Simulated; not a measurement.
`C[Se][SiH3]` + `F[CH]([GaH2])B[SiH3]` → `FC([SiH3])B[SiH3]` + `C[Se][GaH2]`  (redistribution)

Calculated with an electronic-structure code (gas phase, PBE0-D4/def2-TZVP geometries, no zero-point term in ΔE). CCSD(T)/CBS is the MP2 limit (def2-TZVPP, def2-QZVPP) plus CCSD(T) − MP2 in def2-TZVPP, frozen cores. DFT in def2-TZVPP. B3LYP here is the variant with VWN-RPA as its local correlation; programs differ in this. For Ga, Se outer-core shells are correlated without core-valence functions, which leaves a few kJ/mol of doubt a bond. Scalar relativity is left out up to krypton. One conformer a species, not always the lowest.

```json
{"level": "PBE-D4", "ΔE (kJ/mol)": "-7.2", "difference from CCSD(T)/CBS": "7.2"}
{"level": "PBE0-D4", "ΔE (kJ/mol)": "-13.5", "difference from CCSD(T)/CBS": "0.9"}
{"level": "B3LYP-D4", "ΔE (kJ/mol)": "-25.5", "difference from CCSD(T)/CBS": "-11.1"}
{"level": "r2SCAN", "ΔE (kJ/mol)": "-12.5", "difference from CCSD(T)/CBS": "1.9"}
{"level": "PBE0", "ΔE (kJ/mol)": "-15.6", "difference from CCSD(T)/CBS": "-1.2"}
{"level": "B3LYP", "ΔE (kJ/mol)": "-30.1", "difference from CCSD(T)/CBS": "-15.7"}
{"level": "HF/def2-TZVPP", "ΔE (kJ/mol)": "-64.6", "difference from CCSD(T)/CBS": "-50.2"}
{"level": "CCSD/def2-TZVPP", "ΔE (kJ/mol)": "-22.8", "difference from CCSD(T)/CBS": "-8.4"}
{"level": "MP2/CBS(def2)", "ΔE (kJ/mol)": "-8.1", "difference from CCSD(T)/CBS": "6.3"}
{"level": "CCSD/CBS(def2)", "ΔE (kJ/mol)": "-22.5", "difference from CCSD(T)/CBS": "-8.1"}
{"level": "CCSD(T)/CBS", "ΔE (kJ/mol)": "-14.4", "difference from CCSD(T)/CBS": "0"}
```

Largest T1 diagnostic among the species: 0.014.

The D4 term adds +4.5 kJ/mol with B3LYP and +2.1 kJ/mol with PBE0; it sums over pairs of atoms, weighted by their polarisabilities, and B3LYP, whose exchange is more repulsive, gets the larger term. In def2-TZVPP, CCSD(T) changes the Hartree–Fock value by +50.0 kJ/mol (the triples alone add +8.1 kJ/mol) and MP2 changes it by +56.2 kJ/mol. From PBE to PBE0 (25 % exact exchange), in def2-TZVPP and without D4, ΔE moves by −5.7 kJ/mol.

CCSD(T)/CBS has its own doubt, a few kJ/mol and more with outer-core shells, so smaller differences from it don't rank the levels.

Wall times of runs on species here (8 to 13 atoms): PBE-D4/def2-TZVPP single point (4 runs), 1.9 to 5.5 s each; PBE0-D4/def2-TZVPP single point (4 runs), 2.4 to 7 s each; B3LYP-D4/def2-TZVPP single point (4 runs), 3.5 to 10 s each; PBE0-D4/def2-TZVP relaxation (4 runs), 36 to 67 s each; CCSD(T)/def2-TZVPP single point (4 runs), 71 s to 5.7 min each; PBE0-D4/def2-TZVP vibrational analysis (3 runs), 91 s to 4 min each. They ran on 2 to 4 threads of Arm Neoverse V1 or Intel Xeon Platinum 8259CL (where recorded). Some hosts were shared with other jobs. The program was a development build.
